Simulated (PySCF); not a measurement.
C₄H₉, charge +1, singlet, at a GFN2-xTB geometry (a state made from the parent by changing its charge); PySCF with PBE0/6-31G*, IEF-PCM(acetonitrile).

Here is a job for PySCF.
```python
from pyscf import gto, scf, dft, solvent

mol = gto.M(
    atom='''
C    -0.333674    1.407760   -0.058496
C     0.000000    0.000000   -0.000000
C     1.368614   -0.410506    0.234367
C    -1.034941   -0.997254   -0.175871
H     0.273975    1.901949   -0.824832
H    -0.014901    1.903702    0.865168
H    -1.386932    1.605833   -0.238738
H     2.064487    0.415865    0.352457
H     1.703987   -1.065811   -0.577317
H     1.415111   -1.064057    1.112683
H    -1.544648   -0.838768   -1.132851
H    -0.677555   -2.021698   -0.113719
H    -1.833524   -0.837015    0.557149
''',
    basis='6-31g*',
    charge=1,
    spin=0,
    verbose=4,
)

mf = dft.RKS(mol)
mf.xc = 'pbe0'
mf = mf.PCM()
mf.with_solvent.method = 'IEF-PCM'
mf.with_solvent.eps = 35.688
mf.with_solvent.vdw_scale = 1.0
mf.kernel()
```

Output, abridged:

```
PySCF version 2.14.0

[INPUT] verbose = 4
[INPUT] num. atoms = 13
[INPUT] num. electrons = 32
[INPUT] charge = 1
[INPUT] spin (= nelec alpha-beta = 2S) = 0
[INPUT] symmetry False subgroup None
[INPUT] Mole.unit = angstrom
[INPUT] Symbol           X                Y                Z      unit          X                Y                Z       unit  Magmom
[INPUT]  1 C     -0.333674000000   1.407760000000  -0.058496000000 AA   -0.630552474888   2.660280849118  -0.110541419383 Bohr   0.0
[INPUT]  2 C      0.000000000000   0.000000000000   0.000000000000 AA    0.000000000000   0.000000000000   0.000000000000 Bohr   0.0
[INPUT]  3 C      1.368614000000  -0.410506000000   0.234367000000 AA    2.586305630245  -0.775743912491   0.442889442636 Bohr   0.0
[INPUT]  4 C     -1.034941000000  -0.997254000000  -0.175871000000 AA   -1.955755045083  -1.884536936627  -0.332348023253 Bohr   0.0
[INPUT]  5 H      0.273975000000   1.901949000000  -0.824832000000 AA    0.517737714978   3.594162712890  -1.558706578777 Bohr   0.0
[INPUT]  6 H     -0.014901000000   1.903702000000   0.865168000000 AA   -0.028158808982   3.597475402787   1.634930571738 Bohr   0.0
[INPUT]  7 H     -1.386932000000   1.605833000000  -0.238738000000 AA   -2.620921633395   3.034584571789  -0.451149435526 Bohr   0.0
[INPUT]  8 H      2.064487000000   0.415865000000   0.352457000000 AA    3.901315017725   0.785870954792   0.666047200686 Bohr   0.0
[INPUT]  9 H      1.703987000000  -1.065811000000  -0.577317000000 AA    3.220068749819  -2.014090890549  -1.090971017056 Bohr   0.0
[INPUT] 10 H      1.415111000000  -1.064057000000   1.112683000000 AA    2.674172225859  -2.010776310926   2.102666133459 Bohr   0.0
[INPUT] 11 H     -1.544648000000  -0.838768000000  -1.132851000000 AA   -2.918961678857  -1.585041802049  -2.140778129940 Bohr   0.0
[INPUT] 12 H     -0.677555000000  -2.021698000000  -0.113719000000 AA   -1.280393384330  -3.820455526581  -0.214897765159 Bohr   0.0
[INPUT] 13 H     -1.833524000000  -0.837015000000   0.557149000000 AA   -3.464858202817  -1.581729112153   1.052859020575 Bohr   0.0

nuclear repulsion = 128.054986629002
number of shells = 42
number of NR pGTOs = 144
number of NR cGTOs = 74
basis = 6-31g*
ecp = {}

******** <class 'pyscf.solvent._attach_solvent.PCMRKS'> ********
method = PCMRKS
initial guess = minao
damping factor = 0
level_shift factor = 0
DIIS = <class 'pyscf.scf.diis.CDIIS'>
diis_start_cycle = 1
diis_space = 8
diis_damp = 0
SCF conv_tol = 1e-09
SCF conv_tol_grad = None
SCF max_cycles = 50
direct_scf = True
direct_scf_tol = 1e-13
XC library pyscf.dft.libxc version 7.1.2
    S. Lehtola, C. Steigemann, M. J. T. Oliveira, and M. A. L. Marques,  SoftwareX 7, 1–5 (2018)
XC functionals = pbe0
    C. Adamo and V. Barone,  J. Chem. Phys. 110, 6158 (1999)
    M. Ernzerhof and G. E. Scuseria,  J. Chem. Phys. 110, 5029 (1999)
radial grids:
    Treutler-Ahlrichs [JCP 102, 346 (1995); DOI:10.1063/1.469408] (M4) radial grids

becke partition: Becke, JCP 88, 2547 (1988); DOI:10.1063/1.454033
pruning grids: <function nwchem_prune>
grids dens level: 3
symmetrized grids: False
atomic radii adjust function: <function treutler_atomic_radii_adjust>
small_rho_cutoff = 0
******** <class 'pyscf.solvent.pcm.PCM'> (In testing) ********

WARN: PCM is an experimental feature. It is still in testing.
Features and APIs may be changed in the future.

lebedev_order = 29 (302 grids per sphere)
eps = 35.688
frozen = False
Set gradient conv threshold to 3.16228e-05
Initial guess from minao.
tot grids = 144744
PCM E_diel = -0.00192547737761456
Solvent Energy = -0.00192547737761456
init E= -157.852699249859
  HOMO = -0.386635744984847  LUMO = -0.125419751075629  gap/eV = 7.10805
PCM E_diel = -0.112996421133449
Solvent Energy = -0.112996421133449
cycle= 1 E= -157.425144770819  delta_E= 0.428  |g|= 0.35  |ddm|=  2.9
  HOMO = -0.380449976551834  LUMO = -0.135601048871805  gap/eV = 6.66268
PCM E_diel = -0.108616836267736
Solvent Energy = -0.108616836267736
cycle= 2 E= -157.423544972898  delta_E= 0.0016  |g|= 0.359  |ddm|= 0.505
  HOMO = -0.394117697964298  LUMO = -0.106945407057591  gap/eV = 7.81436
PCM E_diel = -0.110985549754937
Solvent Energy = -0.110985549754937
cycle= 3 E= -157.454223828774  delta_E= -0.0307  |g|= 0.0272  |ddm|= 0.254
  HOMO = -0.39793709435783  LUMO = -0.111957433585741  gap/eV = 7.78190
PCM E_diel = -0.110227573901301
Solvent Energy = -0.110227573901301
cycle= 4 E= -157.454384677088  delta_E= -0.000161  |g|= 0.0123  |ddm|= 0.0358
  HOMO = -0.395738267271247  LUMO = -0.109374760883063  gap/eV = 7.79235
PCM E_diel = -0.110466485472577
Solvent Energy = -0.110466485472577
cycle= 5 E= -157.454427442846  delta_E= -4.28e-05  |g|= 0.000557  |ddm|= 0.0111
  HOMO = -0.395828544110307  LUMO = -0.109485351136111  gap/eV = 7.79180
PCM E_diel = -0.110459444973983
Solvent Energy = -0.110459444973983
cycle= 6 E= -157.454427539422  delta_E= -9.66e-08  |g|= 9.2e-05  |ddm|= 0.000802
  HOMO = -0.395839620091798  LUMO = -0.109490020092154  gap/eV = 7.79197
PCM E_diel = -0.110458919592357
Solvent Energy = -0.110458919592357
cycle= 7 E= -157.454427541979  delta_E= -2.56e-09  |g|= 1.41e-05  |ddm|= 0.000124
  HOMO = -0.395839528097625  LUMO = -0.1094903054256  gap/eV = 7.79196
PCM E_diel = -0.110458788213532
Solvent Energy = -0.110458788213532
cycle= 8 E= -157.454427542039  delta_E= -5.99e-11  |g|= 2.47e-06  |ddm|= 1.92e-05
  HOMO = -0.395839651584383  LUMO = -0.109490473462453  gap/eV = 7.79196
PCM E_diel = -0.110458775156601
Solvent Energy = -0.110458775156601
Extra cycle  E= -157.454427542038  delta_E= 1.42e-12  |g|= 2.58e-06  |ddm|= 3.92e-06
converged SCF energy = -157.454427542038
```
